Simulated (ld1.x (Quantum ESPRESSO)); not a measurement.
Pseudopotential generation for francium (Fr): ultrasoft, LDA (PZ), fully relativistic.

- Element: francium (Fr)
- Generator: ld1.x (Quantum ESPRESSO) 7.5
- Type: ultrasoft
- Functional: LDA (PZ)
- Relativity: fully relativistic
- Frozen core: [Xe] 4f14 5d10
- Valence charge: 9
- Reference configuration: 6s2 6p6 6d0 7s1 7p0
- Partial waves: 6s (bound): rcut 3.10, rcutus 3.65 bohr; 7s (bound): rcut 3.10, rcutus 3.65 bohr; 6p (bound): rcut 3.55, rcutus 4.25 bohr; 7p (bound, empty): rcut 3.55, rcutus 4.25 bohr; 6d (bound, empty): rcut 3.20, rcutus 4.45 bohr; 6d channel at 0.95 Ry: rcut 3.20, rcutus 4.45 bohr
- Local potential: all-electron potential smoothed inside 3.80 bohr (lloc = -1)
- Core correction: none
- Augmentation charge: PSQ, inside the norm-conserving radii

Open shells are filled in proportion to 2j + 1 (rel_dist='average').

All-electron outer shells of the reference configuration (LDA (PZ), scalar-relativistic, ld1.x):

```
shell  level (eV)  outermost node (bohr)  outermost maximum (bohr)
   5p     -143.56                   0.44                      0.79
   5d      -57.70                   0.47                      0.91
   6s      -28.70                   0.88                      1.58
   6p      -12.34                   1.01                      1.93
   7s       -2.34                   2.12                      4.52
   7p       -0.65                   2.80                      6.83
   6d       -0.31                   1.29                      4.36
```

What the tests gave:

| Quantity | Value |
| --- | --- |
| Configuration tests | test run stopped at test 4 of 7 (negative rho), 3 before it not solved; not counted: 6s2 6p6 6d0 7s0 7p0 (solver errors, printed error -365 eV); 6s2 6p6 6d0 7s0.5 7p0 (solver errors, printed error -389 eV); 6s2 6p6 6d0 7s0 7p1 (solver errors, printed error -396 eV) |
| Lowest eigenvalue of the overlap operator | -34.77 (d3/2 channel); it is negative, so in a basis up to 400 Ry S is not positive definite and the file is unfit for use |
| Density cutoff estimated by the generator | 41 Ry |

The ghost test of this file was not conclusive. Its overlap operator is not positive definite in a basis up to 400 Ry (lowest eigenvalue s -7.95, p1/2 -0.01, p3/2 -0.58, d3/2 -34.77, d5/2 -8.03), so the file is unfit for use: the generalised eigenproblem breaks down once the basis is large enough, and its test numbers describe a broken file.

Generation and tests took about 2.3 s on one core of a shared server CPU.
